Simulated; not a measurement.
Compare A (`CC[SiH2][SnH3]`) with its isomer B (`C[CH2][SnH2][SiH3]`).

Isolated molecules relaxed with PBE0-D4/def2-TZVP; ΔE leaves out vibrations. CCSD(T)/CBS adds triple-zeta CCSD(T) − MP2 to the extrapolated MP2 energy (def2 sets, frozen cores). DFT in def2-TZVPP. B3LYP here is the variant with VWN-RPA as its local correlation; programs differ in this. Elements past krypton have def2 core potentials. For Sn outer-core shells are correlated without core-valence functions, which leaves a few kJ/mol of doubt a bond. One conformer a species, not always the lowest.

A:

Z-matrix (Å, degrees):
```
C
C 1 1.525
H 1 1.093 2 111.6
H 1 1.093 2 111.4 3 -119.8
H 1 1.093 2 111.5 3 120.1
Si 2 1.883 1 113.7 3 61.2
H 2 1.096 1 110.4 3 -177.8
H 2 1.095 1 110.6 3 -60.7
Sn 6 2.564 2 111.6 1 -59.6
H 6 1.491 2 110.0 1 60.6
H 6 1.490 2 110.5 1 179.5
H 9 1.711 6 110.9 2 -55.8
H 9 1.709 6 111.6 2 -175.8
H 9 1.710 6 111.8 2 63.8
```

B:

```xyz
14

C     0.575    0.762    1.754
C    -0.805    0.378    1.244
Sn   -0.929    0.333   -0.908
Si    0.768   -1.332   -1.872
H     0.875    1.753    1.401
H     1.341    0.056    1.423
H     0.605    0.785    2.847
H    -1.098   -0.610    1.606
H    -1.565    1.082    1.593
H    -2.517   -0.089   -1.395
H    -0.599    1.906   -1.506
H     0.478   -2.707   -1.380
H     2.148   -0.971   -1.448
H     0.724   -1.346   -3.359
```

Question: Which is lower in electronic energy at CCSD(T)/CBS, and by how much? (An estimate is asked.)

Answer: The calculation gave: A, by 2.8 kcal/mol.

Question: Give E(B) − E(A) in kcal/mol with B3LYP, CCSD(T)/def2-TZVPP, PBE0-D4, r2SCAN-D4, CCSD/def2-TZVPP, B3LYP-D4, MP2/def2-TZVPP. (An estimate is asked.)

Answer: The calculation gave: B3LYP 3.7, CCSD(T)/def2-TZVPP 3.2, PBE0-D4 4.5, r2SCAN-D4 4.4, CCSD/def2-TZVPP 3.4, B3LYP-D4 4.0, MP2/def2-TZVPP 2.7. None reverses the order clearly.

Largest T1 diagnostic: 0.012.

In def2-TZVPP, CCSD(T) changes the Hartree–Fock value by −1.1 kcal/mol (the triples alone add −0.2 kcal/mol) and MP2 changes it by −1.6 kcal/mol.

Wall-clock times of runs on species here (14 atoms): PBE0-D4/def2-TZVPP single point (2 runs), 1.6 to 1.7 s each; B3LYP-D4/def2-TZVPP single point (2 runs), 1.9 to 2.7 s each; r2SCAN-D4/def2-TZVPP single point (2 runs), 2.1 to 2.7 s each; CCSD(T)/def2-TZVPP single point (2 runs), 3.7 to 4 s each; PBE0-D4/def2-TZVP relaxation (2 runs), 9.1 to 16 s each. They ran on one NVIDIA H100 GPU, with 2 threads of AMD EPYC 7R13. The hosts and some GPUs were shared, and the program was a development build.
